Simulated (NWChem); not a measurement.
# CH8AsB; SMILES of its parts BC.[AsH3]

```xyz
11

B      0.7044    -1.1617    -0.0006
H      1.3845    -1.0865    -1.0176
H      1.3841    -1.0851     1.0166
C     -0.4850    -2.2442     0.0000
H     -0.0241    -3.2469     0.0011
H     -1.1332    -2.2031    -0.8912
H     -1.1338    -2.2015     0.8908
As    -0.0981     0.7699    -0.0021
H     -0.9780     1.2273     1.1409
H     -0.9800     1.2248    -1.1444
H      0.8844     1.9156    -0.0042
```
Atoms are numbered in this order, from 1.

All runs: NWChem. Pople sets run with spherical d functions. Geometry: optimised at PBE0/def2-SVP. Vzz is the largest principal value of the second derivative of the potential at the nucleus (NWChem prints the opposite sign); η is the asymmetry. Non-relativistic.

```tsv
level	Vzz B1 (a.u.)	η B1	Vzz As8 (a.u.)	η As8
CAM-B3LYP/6-31G*	0.295	0.08	-1.878	0.01
CAM-B3LYP/def2-SVP	0.279	0.15	-2.091	0.01
PBE/def2-SVP	0.256	0.14	-1.703	0.02
PBE/def2-TZVP	…	0.11	-1.694	0.00
```

### Question
Some entries are withheld; supply them.

### Answer

- PBE/def2-TZVP, Vzz B1 (a.u.): 0.291
